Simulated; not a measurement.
Coulomb parameter of the 6d shell of the dubnium ion Db2+ in the model configuration [Rn] 5f14 6d0.5 7s1 7p1.5, as a second difference U = [E(n + 0.25) + E(n - 0.25) - 2 E(n)] / (0.25)^2 with all orbitals relaxed. "Bare": the charge of the atom changes with n. "Screened": the 7p shell takes up the change at fixed total charge, which measures U(6d,6d) + U(7p,7p) - 2 U(6d,7p). Method: Dirac Kohn-Sham, PBEsol, spin-unpolarised, spherical densities, finite nucleus; open shells are shared between the two j in proportion to 2j + 1; Fermi nuclear charge, rms radius 5.96 fm (estimated from 0.836 A^(1/3) + 0.57 fm); computed with a radial shooting solver on a logarithmic mesh with Libxc functionals.

case                          configuration  E - E(n) (eV)
start             [Rn] 5f14 6d0.5 7s1 7p1.5          0.000
bare +0.25       [Rn] 5f14 6d0.75 7s1 7p1.5         -5.319
bare -0.25       [Rn] 5f14 6d0.25 7s1 7p1.5          5.930
screened +0.25  [Rn] 5f14 6d0.75 7s1 7p1.25         -1.801
screened -0.25  [Rn] 5f14 6d0.25 7s1 7p1.75          1.875

U(bare) = 9.769 eV, U(screened by 7p) = 1.182 eV, against the Slater integral F0(6d,6d) = 11.657 eV with frozen orbitals.

Timing: 5 timed runs behind this took 0.2 s of wall time each, on one thread (processor not recorded).
